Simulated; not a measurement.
Consider the formal hydrolysis of a C–Al bond: `C#[C][AlH][NH2]` + H₂O → `C#CO` + `[NH2][AlH2]`.

Program: an electronic-structure code. Geometries: PBE0-D4/def2-TZVP. ΔE: electronic, gas phase. CCSD(T)/CBS is the MP2 limit (def2-TZVPP, def2-QZVPP) plus CCSD(T) − MP2 in def2-TZVPP, frozen cores. This one scheme is used for every species. DFT in def2-TZVPP. Each species was taken in one conformer, which may not be the lowest.

(1) Is it downhill or uphill in electronic energy at CCSD(T)/CBS, and by how much? (Best estimate.)

(2) What do these levels give: BLYP, CCSD(T)/def2-SVP, HF/def2-TZVPP, HF/def2-QZVPP, HF/CBS(def2), MP2/CBS(def2)? (Best estimate.)

Largest T1 diagnostic among the species: 0.013.

Results:

(1) Computed: Uphill: ΔE = +1.79 eV.

(2) The program gave: BLYP 1.50, CCSD(T)/def2-SVP 1.42, HF/def2-TZVPP 1.62, HF/def2-QZVPP 1.62, HF/CBS(def2) 1.62, MP2/CBS(def2) 1.86 eV.

From BLYP to BHLYP (50 % exact exchange), in def2-TZVPP and without D4, ΔE moves by +0.08 eV. In def2-TZVPP, CCSD(T) changes the Hartree–Fock value by +0.11 eV (the triples alone add +0.01 eV) and MP2 changes it by +0.18 eV.

Wall times of runs on species here (3 to 8 atoms): CCSD(T)/def2-SVP single point (4 runs), 0.15 to 2 s each; CCSD(T)/def2-QZVPP single point (3 runs), 1.4 to 77 s each. They ran on 2 to 4 threads of Arm Neoverse V1 or Arm Neoverse V2 (where recorded). Some hosts were shared, and the program was a development build.
